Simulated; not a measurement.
`CN[SiH2]F` → `F[SiH3]` + `C=N`  (β-hydride elimination)

Gas-phase electronic energies from the program, PBE0-D4/def2-TZVP geometries. CCSD(T)/CBS adds triple-zeta CCSD(T) − MP2 to the extrapolated MP2 energy (def2 sets, frozen cores). This one scheme is used for every species. DFT in def2-TZVPP. B3LYP here is the variant with VWN-RPA as its local correlation; programs differ in this. HSE06 is defined as in plane-wave codes. One conformer a species, not always the lowest.

`CN[SiH2]F`:

Z-matrix (Å, degrees):
```
C
N 1 1.449
H 1 1.096 2 112.9
H 1 1.094 2 111.2 3 122.0
H 1 1.092 2 109.4 3 -119.7
Si 2 1.693 1 125.5 3 98.3
H 2 1.007 1 113.9 3 -65.7
F 6 1.606 2 114.8 1 -76.1
H 6 1.481 2 108.5 1 41.1
H 6 1.480 2 108.0 1 165.7
```

`F[SiH3]`:

Cartesian coordinates in Å:
```
F -1.023 0.568 1.031
Si 0.026 -0.015 -0.027
H 1.011 -0.846 0.704
H 0.699 1.125 -0.692
H -0.714 -0.833 -1.016
```

`C=N`:

Cartesian coordinates in Å:
```
C 0.051 -0.241 0.302
N -0.594 0.186 -0.693
H 1.006 0.168 0.653
H -0.352 -1.081 0.871
H -0.110 0.969 -1.133
```

| level | ΔE (eV) | difference from CCSD(T)/CBS |
| --- | --- | --- |
| PBE-D4 | 2.07 | 0.01 |
| revPBE-D4 | 1.99 | -0.07 |
| BLYP-D4 | 1.86 | -0.20 |
| B97M-V | 2.06 | 0.00 |
| PBE0-D4 | 2.21 | 0.15 |
| B3LYP-D4 | 2.01 | -0.05 |
| r2SCANh-D4 | 2.19 | 0.13 |
| r2SCAN0-D4 | 2.25 | 0.19 |
| HSE06-D4 | 2.21 | 0.15 |
| BHLYP-D4 | 2.14 | 0.08 |
| CAM-B3LYP-D4 | 2.13 | 0.07 |
| ωB97X-V | 2.13 | 0.07 |
| ωB97M-V | 2.10 | 0.04 |
| B2PLYP | 1.97 | -0.09 |
| PBE-QIDH | 2.24 | 0.18 |
| PBE | 1.99 | -0.07 |
| revPBE | 1.76 | -0.30 |
| BLYP | 1.68 | -0.38 |
| r2SCAN | 2.12 | 0.06 |
| PBE0 | 2.14 | 0.08 |
| B3LYP | 1.87 | -0.19 |
| r2SCANh | 2.16 | 0.10 |
| r2SCAN0 | 2.23 | 0.17 |
| HSE06 | 2.14 | 0.08 |
| BHLYP | 2.04 | -0.02 |
| CAM-B3LYP | 2.05 | -0.01 |
| LC-ωPBE | 2.23 | 0.17 |
| RPA@PBE/def2-TZVPP | 1.81 | -0.25 |
| HF/def2-SVP | 1.87 | -0.19 |
| MP2/def2-SVP | 2.02 | -0.04 |
| CCSD/def2-SVP | 1.89 | -0.17 |
| HF/def2-TZVPP | 1.81 | -0.25 |
| MP2/def2-TZVPP | 2.13 | 0.07 |
| SCS-MP2/def2-TZVPP | 1.98 | -0.08 |
| CCSD/def2-TZVPP | 1.99 | -0.07 |
| CCSD(T)/def2-TZVPP | 1.98 | -0.08 |
| MP2/def2-QZVPP | 2.17 | 0.11 |
| SCS-MP2/def2-QZVPP | 2.02 | -0.04 |
| HF/CBS(def2) | 1.82 | -0.24 |
| CCSD/CBS(def2) | 2.07 | 0.01 |
| CCSD(T)/CBS | 2.06 | 0 |

Largest T1 diagnostic among the species: 0.012.

From PBE to PBE0 (25 % exact exchange), in def2-TZVPP and without D4, ΔE moves by +0.15 eV. The D4 term adds +0.13 eV with B3LYP and +0.07 eV with PBE0; it sums over pairs of atoms, weighted by their polarisabilities, and B3LYP, whose exchange is more repulsive, gets the larger term. At CCSD(T), def2-SVP lies −0.20 eV from the extrapolated value and def2-TZVPP −0.08 eV.

CCSD(T)/CBS has its own doubt, a few kJ/mol and more with outer-core shells, so smaller differences from it don't rank the levels.

Wall-clock times of runs on species here (5 to 10 atoms): CCSD(T)/def2-SVP single point (3 runs), 0.25 to 6 s each on 2 threads; B3LYP-D4/def2-TZVPP single point (3 runs), 0.85 to 7 s each on 2 threads; CAM-B3LYP-D4/def2-TZVPP single point (3 runs), 0.7 to 5.5 s each on 2 threads; CCSD(T)/def2-TZVPP single point (3 runs), 1.4 to 12 s each on 2 threads, plus one NVIDIA H100 GPU for one of the runs; wB97M-V/def2-TZVPP single point (3 runs), 2.7 to 13 s each on 2 threads; MP2/def2-QZVPP single point, 23 s on 2 threads. The processor was AMD EPYC 7R13 (where recorded). Some hosts and some GPUs were shared with other jobs. The program was a development build.
